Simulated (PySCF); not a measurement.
## Ionisation energy of Pa⁷⁸⁺ by level of theory

Pa⁷⁸⁺ [Ne] 3s2 3p1 [3p1/2^1, M_J = 1/2] → Pa⁷⁹⁺ [Ne] 3s2, as a difference of total energies. Calculation: PySCF 2.14, in an uncontracted even-tempered set (17 s from 31 bohr⁻², ratio 2.4; 15 p from 41 bohr⁻², ratio 2.4; 4 d from 130 bohr⁻², ratio 2.6; 4 f from 200 bohr⁻², ratio 2.6); the two-component X2C-1e Hamiltonian. Correlated levels: 1s2 frozen; the 50 highest virtual spinors dropped. "Screened" scales the spin-orbit matrix elements by Boettger's factors to mimic the two-electron term; Breit and QED terms are absent.

```tsv
method	ionisation energy (eV)
GHF (spin-free)	10560.8
GMP2 (spin-free)	10561.6
GHF (screened spin-orbit)	11299.9
GMP2 (screened spin-orbit)	11299.8
```

Breit and QED terms and the two-electron picture change are absent.

The spin-free rows lack the spin-orbit shift.

For comparison: 11290 ± 120 eV (theoretical estimate listed by NIST; NIST Atomic Spectra Database, ionization energies).
